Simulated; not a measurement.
Reactions of GaH$_{7}$SSi$_{2}$ (`[SiH3][S][GaH][SiH3]`).

Gas-phase electronic energies from the program, PBE0-D4/def2-TZVP geometries. CCSD(T)/CBS adds triple-zeta CCSD(T) − MP2 to the extrapolated MP2 energy (def2 sets, frozen cores). This one scheme is used for every species. For Ga outer-core shells are correlated without core-valence functions, which leaves a few kJ/mol of doubt a bond. Scalar relativity is left out up to krypton. Each species was taken in one conformer, which may not be the lowest.

(1) Order these by ΔE at CCSD(T)/CBS, lowest first. (Best estimate.)
A. `[SiH3][S][GaH][SiH3]` + H₂S → `[SiH3][GaH][SH]` + `[SiH3]S`
B. `[SiH3][S][GaH][SiH3]` + NH₃ → `[NH2][GaH][SiH3]` + `[SiH3]S`
C. `[SiH3][S][GaH][SiH3]` + H–F → `[F][GaH][SiH3]` + `[SiH3]S`
D. `[SiH3][S][GaH][SiH3]` + `[SiH3]C1=CN1` → `[SiH3]C1=CN1[SiH3]` + `[SiH3][GaH][SH]`

Largest T1 diagnostic: 0.015, for `[NH2][GaH][SiH3]`.

Results:

(1) A (+0.07 eV), C (+0.21 eV), D (+0.37 eV), B (+0.60 eV).

Wall times of runs on species here: PBE0-D4/def2-TZVP vibrational analysis (9 runs), 1.2 s to 2.5 min each. They ran on 2 to 4 threads of various AMD EPYC, Arm Neoverse and Intel Xeon processors (where recorded). Some shared hosts; development build.
